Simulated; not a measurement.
Problem. Charge is removed step by step from the 6p (averaged over the sub-levels emptied) level of neutral francium, starting from [Rn] 7s1. All-electron calculation, Dirac Kohn-Sham, PBE, spin-unpolarised, spherical densities, finite nucleus; Fermi nuclear charge, rms radius 5.6951 fm. Program: a radial shooting solver on a logarithmic mesh with Libxc functionals. At the starting occupation the eigenvalue is -12.525 eV. Estimate the energy to remove one whole electron from this level, the eigenvalue at the end, and how far E(n) bends from a straight line.

Solution. Delta-SCF 16.609 eV; final eigenvalue -20.896 eV; the deviation from the straight line is -1.049 eV at 0.5 electron removed, the largest on the grid computed. Slater's transition state (half an electron removed) gives 16.560 eV. Integrating minus the eigenvalue over the occupation (Janak's theorem) gives 16.609 eV. The mean slope of the eigenvalue, de/dn, is 8.37 eV per electron.

Cost: 9 timed runs behind this took 0.18 to 0.2 s of wall time each (median 0.19 s), on one thread (processor not recorded).
